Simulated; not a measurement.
`O[SiH2][SiH](F)S` + `OC[NH][GeH3]` → `OCN[SiH2]O` + `F[SiH](S)[GeH3]`  (redistribution)

Calculated with an electronic-structure code (gas phase, PBE0-D4/def2-TZVP geometries, no zero-point term in ΔE). CCSD(T)/CBS is the MP2 limit (def2-TZVPP, def2-QZVPP) plus CCSD(T) − MP2 in def2-TZVPP, frozen cores. Functionals use def2-TZVPP. B3LYP here is the variant with VWN-RPA as its local correlation; programs differ in this. For Ge outer-core shells are correlated without core-valence functions, which leaves a few kJ/mol of doubt a bond. Scalar relativity is left out up to krypton. One conformer a species, not always the lowest.

`O[SiH2][SiH](F)S`:

```xyz
10

O    -0.366    1.113    1.858
Si    0.719    0.028    1.250
Si    0.301   -0.205   -1.049
F     1.226   -1.338   -1.708
S    -1.768   -0.725   -1.144
H    -1.280    1.009    1.586
H     0.601   -1.313    1.890
H     2.068    0.578    1.524
H     0.494    1.022   -1.861
H    -1.994   -0.169   -2.346
```

`OC[NH][GeH3]`:

Z-matrix (Å, degrees):
```
C
N 1 1.418
O 1 1.426 2 110.9
H 1 1.098 2 108.8 3 120.6
H 1 1.098 2 109.3 3 -121.3
Ge 2 1.850 1 117.8 3 -61.6
H 2 1.011 1 111.6 3 72.3
H 3 0.962 1 108.9 2 174.9
H 6 1.538 2 106.4 1 -165.6
H 6 1.536 2 105.5 1 -47.4
H 6 1.541 2 114.6 1 73.8
```

`OCN[SiH2]O`:

```xyz
12

O    -1.088   -0.820   -1.025
C     0.265   -1.101   -0.647
N     0.535   -0.542    0.628
Si    0.443    1.174    0.823
O    -1.086    1.778    0.785
H    -1.236   -1.147   -1.917
H     0.946   -0.657   -1.384
H     0.428   -2.185   -0.628
H     0.186   -1.110    1.386
H     0.991    1.538    2.148
H     1.261    1.719   -0.293
H    -1.643    1.354    0.124
```

`F[SiH](S)[GeH3]`:

```xyz
9

F    -0.352   -0.457   -2.176
Si   -0.448    0.477   -0.876
S     1.005    2.025   -0.917
Ge   -0.177   -0.897    1.044
H    -1.746    1.190   -0.939
H     2.028    1.232   -0.555
H     1.292   -1.343    1.139
H    -1.074   -2.142    0.980
H    -0.528   -0.086    2.301
```

(1) Is it downhill or uphill in electronic energy at CCSD(T)/CBS, and by how much? (Best estimate.)

(2) What do these levels give: B3LYP-D4, ωB97M-V, B2PLYP, MP2/def2-TZVPP, CCSD(T)/def2-TZVPP, HF/CBS(def2)? (An estimate is asked.)

Largest T1 diagnostic among the species: 0.012.

Answers

(1) Computed: Downhill: ΔE = -23.3 kcal/mol.

(2) Computed: B3LYP-D4 -23.1, ωB97M-V -24.4, B2PLYP -23.3, MP2/def2-TZVPP -23.7, CCSD(T)/def2-TZVPP -23.0, HF/CBS(def2) -22.7 kcal/mol.

From PBE to PBE0 (25 % exact exchange), in def2-TZVPP and without D4, ΔE moves by −0.7 kcal/mol.

Wall times of runs on species here (9 to 12 atoms): PBE0-D4/def2-TZVPP single point (4 runs), 2.4 to 3.9 s each; B3LYP-D4/def2-TZVPP single point (4 runs), 3.7 to 5.5 s each; wB97M-V/def2-TZVPP single point (4 runs), 9 to 14 s each; MP2/def2-QZVPP single point (4 runs), 19 to 33 s each; PBE0-D4/def2-TZVP relaxation (4 runs), 39 to 70 s each; CCSD(T)/def2-TZVPP single point (4 runs), 2.5 to 3.1 min each. They ran on 4 threads of Arm Neoverse V1 or Arm Neoverse V2. The hosts were shared with other jobs. The program was a development build.
